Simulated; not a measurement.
Species: CH3BO3, SMILES `O=CB(O)O` (charge 0, multiplicity 1), formula CH3BO3.

How many basis functions does frozen-core CCSD(T)/cc-pVTZ // TPSSh-D3(BJ)/def2-TZVP use, how many core orbitals are frozen, and how many electrons are correlated?

192 basis functions and 5 frozen orbitals, which leaves 28 correlated electrons. Core time is of the order of minutes.
